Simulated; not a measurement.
All-electron atom: the barium ion Ba+ in [Kr] 4d10 5s1 5p6 6s1 6p1 (not the ground configuration).

Method: scalar-relativistic Kohn-Sham, RPBE, spin-polarised, spherical densities, point nucleus; open shells are filled with parallel spins first (spin-orbit coupling, left out, can overturn this in heavy ions); computed with a radial shooting solver on a logarithmic mesh with Libxc functionals.

Energy parts (eV):
| part | energy |
|---|---|
| total | -221348.93 |
| kinetic | 233682.00 |
| electron-nucleus | -534909.21 |
| Hartree | 85249.71 |
| exchange-correlation | -5371.42 |

Orbitals (lengths in bohr, moments of r in powers of bohr; r(90%) holds 90 % of the orbital's charge):
orbital,occ.,eigenvalue (eV),r(90%),<r>,<1/r>
1s up,1,-37275.68,0.0461,0.02558,60.71
1s down,1,-37275.58,0.0461,0.02558,60.71
2s up,1,-5903.109,0.170,0.1097,13.96
2s down,1,-5903.047,0.170,0.1097,13.96
2p up,3,-5294.048,0.157,0.09619,13.27
2p down,3,-5293.980,0.157,0.09619,13.27
3s up,1,-1256.678,0.428,0.2919,5.045
3s down,1,-1256.587,0.428,0.2919,5.045
3p up,3,-1061.476,0.434,0.2899,4.785
3p down,3,-1061.381,0.434,0.2899,4.785
3d up,5,-778.2796,0.417,0.2666,4.535
3d down,5,-778.1904,0.417,0.2665,4.535
4s up,1,-257.2179,0.968,0.6737,2.084
4s down,1,-257.0363,0.967,0.6735,2.084
4p up,3,-194.2526,1.04,0.7152,1.919
4p down,3,-194.0521,1.04,0.7147,1.920
4d up,5,-102.8452,1.20,0.7991,1.656
4d down,5,-102.5426,1.20,0.7972,1.659
5s up,1,-45.5336,2.29,1.603,0.8219
5s down,0,-44.3771,2.30,1.608,0.8197
5p up,3,-29.8752,2.67,1.841,0.7080
5p down,3,-28.8278,2.68,1.851,0.7034
6s up,1,-9.9971,5.63,3.986,0.3152
6s down,0,-8.8699,5.42,3.854,0.3282
6p up,1,-6.8825,6.75,4.743,0.2638

The highest occupied level is 6p up at -6.882 eV. The configuration is held as typed, so some empty levels lie below it. Spin moment in Bohr magnetons: 3.

Cost: the calculation behind this needed 0.25 s on one thread (processor not recorded).
